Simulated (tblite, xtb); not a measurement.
C6H7, charge +1, singlet, geometry from GFN2-xTB (a state made from the parent by changing its charge). Base run: GFN1-xTB in xtb.

Geometry (Å):
```xyz
13

C     -0.0152    -1.2192    -0.2462
C      1.2218    -0.9422    -0.2447
C      1.2934     0.5772    -0.1948
C      0.2465     1.2898     0.1822
C     -1.0792     0.7011     0.5212
C     -1.3186    -0.7174    -0.1437
H      2.1314    -1.5074    -0.2888
H      2.2601     0.9692    -0.4656
H      0.3434     2.3591     0.3202
H     -1.8936     1.3328     0.1618
H     -1.1643     0.6506     1.6118
H     -1.8121    -0.6519    -1.1181
H     -1.9568    -1.2881     0.5349
```
Charge +1, spin multiplicity 1.
All else is at xtb's defaults.
Base energy -15.86186 Eh.

Programs used: tblite, xtb; a row that names a program was run with it.

Variants of this job, named by their change:

```
change                                                         ΔE vs base (kJ/mol)  HOMO-LUMO gap (eV)  G_solv (kcal/mol)  SCF cycles
-------------------------------------------------------------  -------------------  ------------------  -----------------  ----------
base                                                                          0.00                1.78                  -          11
acc = 0.0001                                                                  0.00                1.78                  -          16
program = tblite; method = gfn1; option = --spin-polarized                    0.00                   -                  -           -
etemp = 5000                                                                -18.95                1.92                  -          11
etemp = 1000                                                                  0.00                1.78                  -          11
gbsa = chcl3                                                                -197.1                1.78             -47.15          10
program = tblite; method = gfn1; option = (--etemp, 2000)                    -0.37                   -                  -           -
alpb = chcl3                                                                -189.4                1.79             -45.27          10
alpb = acetonitrile                                                         -202.6                1.78             -48.45          10
program = tblite; method = gfn1; option = (--alpb, water)                   -204.6                   -                  -           -
program = tblite; method = gfn1; option = (--efield, 0,0,0.1)                -0.11                   -                  -           -
program = tblite; method = gfn1                                               0.00                   -                  -           -
```

ALPB and GBSA are two models with their own fitted parameters for each solvent, which aren't always the measured dielectric constant.
